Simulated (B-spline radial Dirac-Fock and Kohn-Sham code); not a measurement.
Characteristic X-ray lines: Cf⁶⁵⁺

System: Cf⁶⁵⁺, [Ar] 3d10 4s2 4p3.

Level of theory: multi-electron Dirac-Fock with separately optimised hole states, Breit and Lamb-shift corrections added in first order; an atomic code on a B-spline grid. A line energy is the difference of two single-hole energies; the list is a selection of electric-dipole transitions between resolved j subshells. No correlation.

```tsv
line	energy (eV)	wavelength (Å)
Kβ1 (K-M3)	130123.1	0.095282
Kα1 (K-L3)	115098.1	0.10772
Lβ3 (L1-M3)	21143.7	0.58639
Lβ6 (L3-N1)	18843.9	0.65796
Lα1 (L3-M5)	15861.6	0.78166
Lα2 (L3-M4)	15610.2	0.79425
Lℓ (L3-M1)	13343.9	0.92914
```

Values without a named source are computed, but for edge energies of neutral atoms, which are taken from tables.
